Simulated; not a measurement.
Spin polarisation of the 5f3 shell in U+. Start: [Rn] 5f(up 1.5, down 1.5) 7s2; electrons of 5f are moved from spin down to spin up, other shells keep equal spins. All-electron calculation, non-relativistic Kohn-Sham, BLYP, spin-polarised, spherical densities, point nucleus. Program: a radial shooting solver on a logarithmic mesh with Libxc functionals.

| moment (Bohr magnetons) | E - E(0) (eV) | e(5f up) (eV) | e(5f down) (eV) | 7s down minus up (eV) | 6p down minus up (eV) |
|---|---|---|---|---|---|
| 0 | 0.000 | -17.409 | -17.409 | 0.000 | 0.000 |
| 0.75 | -0.082 | -17.620 | -17.185 | 0.034 | 0.261 |
| 1.5 | -0.326 | -17.817 | -16.948 | 0.068 | 0.521 |
| 2.25 | -0.733 | -18.000 | -16.699 | 0.102 | 0.781 |
| 3 | -1.302 | -18.168 | -16.437 | 0.136 | 1.039 |

At moment 3 the spin-polarisation energy is -1.302 eV and the 5f exchange splitting 1.731 eV, that is 0.577 eV per Bohr magneton; E = -I m^2/4 would give I = 0.578 eV.

Time and hardware: 5 timed runs behind this needed 0.25 to 0.26 s of wall time each (median 0.26 s), on one thread (processor not recorded).
